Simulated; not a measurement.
Reaction (formal exchange of groups at the Al–N bond): `[NH2][Al]([OH])[OH]` + CH₃NH₂ → `N[CH2][Al]([OH])[OH]` + NH₃

Calculated with an electronic-structure code (gas phase, PBE0-D4/def2-TZVP geometries, no zero-point term in ΔE). CCSD(T)/CBS adds triple-zeta CCSD(T) − MP2 to the extrapolated MP2 energy (def2 sets, frozen cores). This one scheme is used for every species. DFT in def2-TZVPP. B3LYP here is the variant with VWN-RPA as its local correlation; programs differ in this. Each species was taken in one conformer, which may not be the lowest.

(1) Is it downhill or uphill in electronic energy at CCSD(T)/CBS, and by how much? (An estimate is asked.)

(2) What do these levels give: PBE-D4, r2SCAN-D4, PBE0-D4, B3LYP-D4, ωB97X-V, ωB97M-V, PBE, r2SCAN, PBE0, HF/def2-TZVPP, CCSD/def2-TZVPP, HF/CBS(def2)? (An estimate is asked.)

Largest T1 diagnostic among the species: 0.012.

Results:

(1) Computed: Uphill: ΔE = +25.2 kcal/mol.

(2) The program gave: PBE-D4 22.2, r2SCAN-D4 25.0, PBE0-D4 23.7, B3LYP-D4 25.0, ωB97X-V 24.8, ωB97M-V 24.3, PBE 22.7, r2SCAN 25.1, PBE0 24.1, HF/def2-TZVPP 29.4, CCSD/def2-TZVPP 25.9, HF/CBS(def2) 29.7 kcal/mol.

From PBE to PBE0 (25 % exact exchange), in def2-TZVPP and without D4, ΔE moves by +1.4 kcal/mol. In def2-TZVPP, CCSD(T) changes the Hartree–Fock value by −4.3 kcal/mol (the triples alone add −0.8 kcal/mol) and MP2 changes it by −3.7 kcal/mol. The D4 term adds −0.7 kcal/mol with B3LYP and −0.5 kcal/mol with PBE0; it sums over pairs of atoms, weighted by their polarisabilities, and B3LYP, whose exchange is more repulsive, gets the larger term.

Wall times of runs on species here (4 to 11 atoms): PBE-D4/def2-TZVPP single point (4 runs), 1.1 to 2.4 s each on 2 to 4 threads; r2SCAN-D4/def2-TZVPP single point (4 runs), 1.4 to 4.4 s each on 2 to 4 threads; wB97M-V/def2-TZVPP single point (4 runs), 1.9 to 11 s each on 2 to 4 threads; PBE0-D4/def2-TZVP vibrational analysis (3 runs), 7.5 to 99 s each on 2 threads. They ran on AMD EPYC 7R13 or Arm Neoverse V1 (where recorded). Some hosts were shared with other jobs. The program was a development build.
